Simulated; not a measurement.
`[Cl][GaH2]` + `CNC` → `C[N](C)[GaH2]` + HCl at 400 K and 1 bar (ligand exchange at a Ga–Cl bond).

Gas-phase electronic energies from the program, PBE0-D4/def2-TZVP geometries. CBS: MP2 limit from def2 TZ/QZ plus the TZ coupled-cluster correction, frozen cores. This one scheme is used for every species. For Ga outer-core shells are correlated without core-valence functions, which leaves a few kJ/mol of doubt a bond. Scalar relativity is left out up to krypton.

```
        species  CCSD(T)/CBS energy (Eh)  H − E (kJ/mol)  S (J/(mol·K))
   `[Cl][GaH2]`              -2384.95520            55.3          280.7
          `CNC`               -135.00321           264.6          293.2
`C[N](C)[GaH2]`              -2059.55128           282.2          356.9
            HCl               -460.38127            29.6          195.4
```

H − E and S are ideal-gas, rigid-rotor, harmonic terms from PBE0-D4/def2-TZVP. 1 Eh = 2625.50 kJ/mol, R = 8.31446 J/(mol·K).

Problem. By hand: ΔE, ΔH, ΔS and ΔG.

Solution. ΔE = (-2059.55128) + (-460.38127) − (-2384.95520) − (-135.00321) = 0.02586 Eh = 67.9 kJ/mol. Δ(H − E) = 282.2 + 29.6 − 55.3 − 264.6 = -8.1, so ΔH = 59.8 kJ/mol. ΔS = 356.9 + 195.4 − 280.7 − 293.2 = -21.6 J/(mol·K). ΔG = 59.8 − 400 × (-21.6)/1000 = 68.4 kJ/mol.

Problem. By hand: the equilibrium constant, and the temperature at which ΔG would vanish if ΔH and ΔS stayed fixed.

Solution. log₁₀ K = −ΔG/(RT ln 10) = -8.9. ΔH and −TΔS have one sign here, so there is no such temperature.

ΔH outweighs TΔS. A doubt of 5 kJ/mol in ΔE shifts log₁₀ K by 0.7 here. These are equilibria of isolated gas molecules and say nothing of rates. Largest T1 diagnostic: 0.015 (customary marks: 0.02 for closed shells, 0.045 for open ones).

Wall times of runs on species here (2 to 12 atoms): PBE0-D4/def2-TZVP relaxation (4 runs), 0.65 to 25 s each; PBE0-D4/def2-TZVP vibrational analysis (4 runs), 1.5 s to 2.8 min each. They ran on 2 to 4 threads of Arm Neoverse V1 or Arm Neoverse V2 (where recorded). Some hosts were shared, so the times are rough. The program was a development build.
